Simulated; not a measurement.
Species: Rb IV. Configuration: [Ar] 3d10 4s2 4p4. Method: Dirac Kohn-Sham, LDA (Slater exchange, Perdew-Zunger correlation), spin-unpolarised, spherical densities, finite nucleus; open shells fill j = l - 1/2 first; Fermi nuclear charge, rms radius 4.2036 fm; computed with a radial shooting solver on a logarithmic mesh with Libxc functionals.

Normalised radial functions P(r) = r R(r) (large component), r in bohr:

```
   r/bohr * 3p3/2, o 4p3/2 (the largest magnitude, 1.49, reaches the edge; | marks zero, & curves that meet)
 0.004644                             &
 0.006096                             &
 0.008001                             o*
   0.0105                             o*
  0.01379                             |o*
  0.01809                             |o*
  0.02375                             |o  *
  0.03117                             | o   *
  0.04125                             |  o    *
  0.05414                             |   o      *
  0.07107                             |    o        *
  0.09328                             |    o         *
   0.1224                             |   o        *
   0.1607                             | o    *
   0.2109                          *o |
   0.2769              *        o     |
   0.3664    *                o       |
   0.4809  *                    o     |
   0.6312       *                     o
   0.8285                *            |       o
    1.087                       *     |             o
    1.427                           * |               o
    1.874                             *            o
    2.459                             *       o
    3.254                             *  o
    4.271                             *o
    5.606                             &
    7.358                             &
```

3p3/2: eigenvalue -256.96 eV, 1 radial node at r = 0.195 bohr, <r> = 0.522 bohr, 90 % of the charge inside 0.795 bohr. 4p3/2: eigenvalue -46.501 eV, 2 radial nodes at r = 0.189, 0.642 bohr, <r> = 1.58 bohr, 90 % of the charge inside 2.34 bohr.

Timing: the run behind this took 0.15 s of wall time on one thread of Arm Neoverse N1. The host was shared with other jobs.
